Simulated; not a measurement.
Consider the cleavage of the Si–Ga bond: `C[C](=O)[GaH][SiH3]` + `[CH3][InH][SH]` → `[CH3][InH][S][SiH3]` + `C[C](=O)[GaH2]`.

Isolated molecules relaxed with PBE0-D4/def2-TZVP; ΔE leaves out vibrations. CCSD(T)/CBS adds triple-zeta CCSD(T) − MP2 to the extrapolated MP2 energy (def2 sets, frozen cores). DFT in def2-TZVPP. B3LYP here is the variant with VWN-RPA as its local correlation; programs differ in this. Elements past krypton have def2 core potentials. For Ga, In outer-core shells are correlated without core-valence functions, which leaves a few kJ/mol of doubt a bond. Scalar relativity is left out up to krypton. One conformer a species, not always the lowest.

| level | ΔE (kJ/mol) |
| --- | --- |
| ωB97X-V | -39.8 |
| B3LYP | -31.8 |
| CCSD(T)/def2-SVP | -33.3 |
| MP2/def2-QZVPP | -49.7 |

(1) What does CCSD(T)/CBS give? (Best estimate.)

Largest T1 diagnostic among the species: 0.017.

## Answers

(1) The calculation gave: -40.5 kJ/mol. The listed levels differ from it by 0.7, 8.7, 7.2, -9.2 kJ/mol.

From BLYP to BHLYP (50 % exact exchange), in def2-TZVPP and without D4, ΔE moves by −12.5 kJ/mol. At CCSD(T), def2-SVP lies +7.2 kJ/mol from the extrapolated value and def2-TZVPP +3.6 kJ/mol. Leaving LDA and LC-ωPBE aside and taking each functional with its dispersion term where it has one, the values, not all of them listed here, spread over 14.0 kJ/mol, from B97M-V to PBE-D4.

CCSD(T)/CBS has its own doubt, a few kJ/mol and more with outer-core shells, so smaller differences from it don't rank the levels.

Wall-clock times of runs on species here (8 to 12 atoms): PBE-D4/def2-TZVPP single point (4 runs), 2.2 to 3.7 s each; CCSD(T)/def2-SVP single point (4 runs), 3 to 14 s each; MP2/def2-QZVPP single point (4 runs), 13 to 36 s each; PBE0-D4/def2-TZVP vibrational analysis (4 runs), 99 s to 4 min each. They ran on 2 to 4 threads of Arm Neoverse V2 or Intel Xeon Platinum 8259CL (where recorded). Some hosts were shared, and the program was a development build.
